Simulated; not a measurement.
Reactions of CH4ClGaOS (`C[O][Ga]([SH])[Cl]`).

Program: an electronic-structure code. Geometries: PBE0-D4/def2-TZVP. ΔE: electronic, gas phase. CCSD(T)/CBS adds triple-zeta CCSD(T) − MP2 to the extrapolated MP2 energy (def2 sets, frozen cores). This one scheme is used for every species, atoms too. Functionals use def2-TZVPP. Open shells (•) are unrestricted, without spin–orbit coupling. Spin–orbit coupling would lower the free atoms: a little for Cl. Elements past krypton have def2 core potentials. Bonds to Ga, Ge, Se, Zr are less sure, by a few kJ/mol each and by 10 to 20 or more in all where they break to atoms, as the def2 sets lack core-valence functions. Scalar relativity is left out up to krypton. Each species was taken in one conformer, which may not be the lowest.

```tsv
reaction	ωB97M-V (kcal/mol)	MP2/CBS(def2) (kcal/mol)	CCSD/CBS(def2) (kcal/mol)	B2PLYP (kcal/mol)
`C[O][Ga]([SH])[Cl]` → Cl• + `C[O][Ga][SH]`•	104.3	112.3	105.1	100.5
`C[O][Ga]([SH])[Cl]` + H–F → `[F][Ga]([SH])[Cl]` + CH₃OH	-6.8	-3.4	-5.0	-6.8
`C[O][Ga]([SH])[Cl]` + `[F][Ge]([F])([F])[SeH]` → `[F][Ga]([SH])[Cl]` + `C[O][Ge]([F])([F])[SeH]`	-2.2	-1.7	-2.0	-1.9
`C[O][Ga]([SH])[Cl]` + H₂ → `[SH][GaH][Cl]` + CH₃OH	6.9	10.3	7.1	7.9
`C[O][Ga]([SH])[Cl]` → `[SH][GaH][Cl]` + `C=O`	36.9	40.8	38.0	35.7
`C[O][Ga]([SH])[Cl]` + H₂O → `[OH][Ga]([SH])[Cl]` + CH₃OH	-0.8	0.5	0.0	-0.9
`C[O][Ga]([SH])[Cl]` + H–F → `C[O][Ga]([F])[Cl]` + H₂S	3.4	6.6	4.7	2.2
`C[O][Ga]([SH])[Cl]` + `C[O][Zr]([CH3])([OH])[Cl]` → `C[O][Ga]([SH])[O]C` + `[CH3][Zr]([OH])([Cl])[Cl]`	11.9	11.0	11.2	11.9
```

**Question.** Give the CCSD(T)/CBS values in the same order. (An estimate is asked.)

**Answer.** The calculation gave: 107.1, -4.3, -1.8, 8.4, 38.3, 0.3, 5.4, 11.1 kcal/mol.

Largest T1 diagnostic: 0.017, for `C[O][Ga][SH]`•.

Wall-clock times of runs on species here (2 to 13 atoms): PBE0-D4/def2-TZVPP single point (17 runs), 0.05 to 6 s each on 2 to 4 threads, plus one NVIDIA H100 GPU for 3 of the runs; PBE0-D4/def2-TZVP vibrational analysis (13 runs), 0.15 s to 2.7 min each on 2 to 4 threads. They ran on various AMD EPYC, Arm Neoverse and Intel Xeon processors (where recorded). Some hosts and some GPUs were shared, so the times are rough. The program was a development build.
